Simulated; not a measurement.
Reactions of ClH3SiZn, SMILES `Cl[SiH2][ZnH]`.

Gas-phase electronic energies from the program, PBE0-D4/def2-TZVP geometries. CBS: MP2 limit from def2 TZ/QZ plus the TZ coupled-cluster correction, frozen cores. This one scheme is used for every species. Functionals use def2-TZVPP. For Ge outer-core shells are correlated without core-valence functions, which leaves a few kJ/mol of doubt a bond. Scalar relativity is left out up to krypton. Each species was taken in one conformer, which may not be the lowest.

```json
{"reaction": "`Cl[SiH2][ZnH]` + `BS` → `B[S][ZnH]` + `[SiH3]Cl`", "CCSD(T)/CBS(def2) (eV)": "-0.82"}
{"reaction": "`Cl[SiH2][ZnH]` + `O[SiH2]O` → `O[SiH2]O[SiH2]Cl` + `[ZnH2]`", "CCSD(T)/CBS(def2) (eV)": "?"}
{"reaction": "`Cl[SiH2][ZnH]` + `BSB` → `B[S][ZnH]` + `B[SiH2]Cl`", "CCSD(T)/CBS(def2) (eV)": "0.11"}
{"reaction": "`Cl[SiH2][ZnH]` + CH₃NH₂ → `C[NH][ZnH]` + `[SiH3]Cl`", "CCSD(T)/CBS(def2) (eV)": "?"}
{"reaction": "`Cl[SiH2][ZnH]` + `C=C=N` → `C=C=N[SiH2]Cl` + `[ZnH2]`", "CCSD(T)/CBS(def2) (eV)": "-0.52"}
{"reaction": "`Cl[SiH2][ZnH]` + `[OH][GeH3]` → `[ZnH][O][GeH3]` + `[SiH3]Cl`", "CCSD(T)/CBS(def2) (eV)": "-0.52"}
```

(1) Fill in the missing values. (Estimate.)

Largest T1 diagnostic: 0.017, for `B[S][ZnH]`.

## Answers

(1) Computed: `Cl[SiH2][ZnH]` + `O[SiH2]O` → `O[SiH2]O[SiH2]Cl` + `[ZnH2]`: -1.04 eV; `Cl[SiH2][ZnH]` + CH₃NH₂ → `C[NH][ZnH]` + `[SiH3]Cl`: +0.03 eV.

Wall times of runs on species here (3 to 10 atoms): PBE0-D4/def2-TZVPP single point (15 runs), 0.4 to 3.5 s each; PBE0-D4/def2-TZVP vibrational analysis (14 runs), 8 s to 2.3 min each. They ran on 2 to 4 threads of various AMD EPYC, Arm Neoverse and Intel Xeon processors (where recorded). Some hosts were shared, and the program was a development build.
